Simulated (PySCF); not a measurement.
C3H6N2Si, SMILES N1=CC=NC[SiH2]1. Atoms are numbered in the order given.

```xyz
12

C      1.1609    -1.1874     0.1008
N     -0.0158    -1.6736     0.1618
C     -1.1888    -0.8457    -0.1412
Si    -0.9260     1.0182     0.1244
N      0.8028     1.2519    -0.1882
C      1.5639     0.2305    -0.1841
H      1.9988    -1.8779     0.2935
H     -2.0543    -1.2657     0.3970
H     -1.4212    -1.0096    -1.2116
H     -1.7172     1.8324    -0.8358
H     -1.2168     1.4717     1.5143
H      2.6497     0.3614    -0.3678
```

Geometry optimised at B3LYP-D3(BJ)/def2-SVP. The structure was generated by enumeration, and PubChem lists no compound with its InChIKey, so it may never have been made. One conformer was computed; it need not be the lowest.

All values below come from PBE/def2-TZVP (PySCF).

ESP charges are fitted to the potential on shells at 1.4 to 2.0 van der Waals radii. Atomic charges (e):

```
atom  Löwdin  ESP fit  meta-Löwdin
----  ------  -------  -----------
C1     -0.26     0.21        -0.03
N2         …    -0.45        -0.19
C3         …    -0.03        -0.37
Si4     0.26     0.42         0.67
N5         …    -0.50        -0.43
C6         …     0.30         0.02
H7      0.14     0.03         0.12
H8         …     0.07         0.14
H9         …     0.10         0.15
H10    -0.02    -0.09        -0.08
H11    -0.03    -0.07        -0.09
H12     0.13     0.00         0.11
```

What belongs in the gaps? (The exact figures need the calculation; the answer reports its results.)


- N2, Löwdin: 0.13
- C3, Löwdin: -0.42
- N5, Löwdin: 0.02
- C6, Löwdin: -0.25
- H8, Löwdin: 0.14
- H9, Löwdin: 0.15

Give the Mayer and Wiberg (Löwdin basis) orders of the bonds. (Estimate from the structure and the level; the computed values follow.)


```
bond     Mayer  Wiberg
-------  -----  ------
C1–N2     1.98    2.27
N2–C3     0.97    1.34
C3–Si4    0.98    1.12
Si4–N5    1.08    1.26
C1–C6     1.02    1.26
N5–C6     1.96    2.30
C1–H7     0.93    0.84
C3–H8     0.94    0.87
C3–H9     0.91    0.84
Si4–H10   0.93    0.92
Si4–H11   0.93    0.92
C6–H12    0.92    0.84
```
